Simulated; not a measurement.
All-electron atom: Ac50+ in [Kr] 4d3 (the NIST ground configuration).

Method: Dirac Kohn-Sham, BLYP, spin-unpolarised, spherical densities, finite nucleus; open shells fill j = l - 1/2 first; Fermi nuclear charge, rms radius 5.6697 fm; computed with a radial shooting solver on a logarithmic mesh with Libxc functionals.

Energy parts (eV):
part                       energy
total                  -652443.44
kinetic                 794643.97
electron-nucleus      -1568360.94
Hartree                 130732.65
exchange-correlation     -9459.13

Orbitals (lengths in bohr, moments of r in powers of bohr; r(90%) holds 90 % of the orbital's charge):
| orbital | occ. | eigenvalue (eV) | <r^4> | r(90%) |
|---|---|---|---|---|
| 1s1/2 | 2 | -109330.7 | 2.337e-07 | 0.0265 |
| 2s1/2 | 2 | -22252.54 | 0.00003212 | 0.0938 |
| 2p1/2 | 2 | -21547.72 | 0.00001852 | 0.0814 |
| 2p3/2 | 4 | -18294.62 | 0.00003316 | 0.0944 |
| 3s1/2 | 2 | -7387.595 | 0.001089 | 0.225 |
| 3p1/2 | 2 | -7072.182 | 0.0009232 | 0.217 |
| 3p3/2 | 4 | -6308.709 | 0.001386 | 0.240 |
| 3d3/2 | 4 | -5809.412 | 0.0008699 | 0.215 |
| 3d5/2 | 6 | -5650.538 | 0.0009776 | 0.221 |
| 4s1/2 | 2 | -3407.803 | 0.01624 | 0.439 |
| 4p1/2 | 2 | -3267.588 | 0.01579 | 0.437 |
| 4p3/2 | 4 | -3019.312 | 0.02138 | 0.471 |
| 4d3/2 | 3 | -2801.709 | 0.01933 | 0.462 |
| 4d5/2 | 0 | -2750.194 | 0.02091 | 0.471 |

The highest occupied level is 4d3/2 at -2801.7 eV. The electron density at the nucleus is 4.85e+06 e/bohr^3. Summed over all electrons, <r^2> = 1.752 bohr^2, which gives a Langevin (diamagnetic) susceptibility term of -1.39 x 10^-6 cm^3/mol. The density falls to 0.001 e/bohr^3 at r = 0.87 bohr.

Run time: the run behind this took 0.11 s of wall time on one thread (processor not recorded).
